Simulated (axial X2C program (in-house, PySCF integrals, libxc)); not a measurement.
## Which molecule has these constants?

Computed with an in-house relativistic program for diatomic molecules, spin-free (one-electron X2C) or two-component (2c: spin–orbit coupling with atomic mean-field Coulomb and Gaunt terms, which also bring small scalar terms), in Dyall basis sets with cores contracted in-house; open shells are unrestricted.

A two-component PBE0 calculation in a Dyall 3-zeta basis gave Re = 3.082 Å, ωe = 141.3 cm⁻¹, De = 0.49 eV, Ω = 3/2.

**Question.** Which molecule is it?
A. NaAt⁺
B. NaF⁺
C. NaI⁺
D. NaBr⁺

**Answer.** C. The others have NaAt⁺ 3.169 Å and 135.1 cm⁻¹ (Ω = 3/2); NaF⁺ 2.452 Å and 153.2 cm⁻¹ (Ω = 3/2); NaBr⁺ 2.899 Å and 145.7 cm⁻¹ (Ω = 3/2).

Each entry is the lowest single determinant of a limited PBE0 search at one distance. De goes to single-determinant-based atoms at the same level (for ions the charge split of lowest energy) and is withheld (n/a) where an atom does not fit its ground term or J level. Main or longest-lived isotopes. One determinant is a doubtful description, or other states lie close, for NaI⁺, NaF⁺, NaBr⁺; these need not be ground states, and all values refer to the states named. Some light 2c atoms are not at their ground J level, so De misses part of their lowering (0.04 eV or less). The functionals have no current term, which raises determinants with orbital currents. Where the atoms have a lower orbital projection than the molecule, De at mean-field level may be about a tenth of an eV too small.

Run times: 4 timed runs behind this (inputs of 2 atoms) took 1.5 to 8.8 s of wall time each, on one thread of AMD EPYC 9B14 (Zen 4) or Arm Neoverse V1. The hosts were shared, so the times are rough.
